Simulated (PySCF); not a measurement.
Isomers of C6H9N, one GFN2-xTB conformer each. Single-point energies are computed at PBE0/pcSseg-1 (PySCF, gas phase, no added dispersion term), electronic only.

```tsv
SMILES	GFN2-xTB relative energy (kcal/mol)
N#CC1CCCC1	0.0
C=C=CC/C=N\C	49.3
C=C(C#N)C(C)C	24.1
CC(C)=C(C)C#N	17.1
```

Conformers: `[N:1]#[C:2][CH:3]1[CH2:4][CH2:5][CH2:6][CH2:7]1` with C2–C3–C4–C5 102°, C3–C4–C5–C6 37°, C4–C5–C6–C7 -43°, C5–C6–C7–C3 31°; `[CH2:1]=[C:2]=[CH:3][CH2:4]/[CH:5]=[N:6]\[CH3:7]` with C2–C3–C4–C5 118°, C3–C4–C5–N6 179°; `[CH2:1]=[C:2]([C:3]#[N:4])[CH:5]([CH3:6])[CH3:7]` with C1–C2–C5–C6 -119°.

Q: What does PBE0/pcSseg-1 give for the same structures?

A: 
| SMILES | PBE0/pcSseg-1 E (Eh) | PBE0/pcSseg-1 (kcal/mol) | GFN2-xTB (kcal/mol) | point group |
| --- | --- | --- | --- | --- |
| N#CC1CCCC1 | -288.41206 | 0.0 | 0.0 | C1 |
| CC(C)=C(C)C#N | -288.39611 | 10.0 | 17.1 | – |
| C=C(C#N)C(C)C | -288.38791 | 15.2 | 24.1 | Cs |
| C=C=CC/C=N\C | -288.32463 | 54.9 | 49.3 | C1 |

Both levels put the same isomer lowest; measured from each level's own lowest isomer, the values differ by up to 8.9 kcal/mol (C=C(C#N)C(C)C: 24.1 against 15.2). As drawn, the lowest has a C≡N group, which the highest lacks; the highest has cumulated double bonds, a C=N bond and a C=C bond outside aromatic rings, which the lowest lacks.

Q: Which frontier levels, dipoles and rotational constants go with these structures?

A: 
| SMILES | HOMO (eV, PBE0/pcSseg-1) | LUMO (eV) | dipole (D) | A, B, C (MHz) |
| --- | --- | --- | --- | --- |
| N#CC1CCCC1 | -9.03 | 0.57 | 4.27 | 5318, 2014, 1746 |
| CC(C)=C(C)C#N | -7.24 | -0.96 | 4.77 | 3829, 2201, 1435 |
| C=C(C#N)C(C)C | -8.03 | -1.31 | 3.94 | 3250, 2233, 1846 |
| C=C=CC/C=N\C | -6.73 | -0.04 | 1.90 | 9250, 1013, 987.7 |

Cost: 4 timed runs behind this (PBE0/pcSseg-1 NMR shielding; inputs of 16 atoms) needed 17 to 54 s of wall time each, on one thread (processor not recorded).
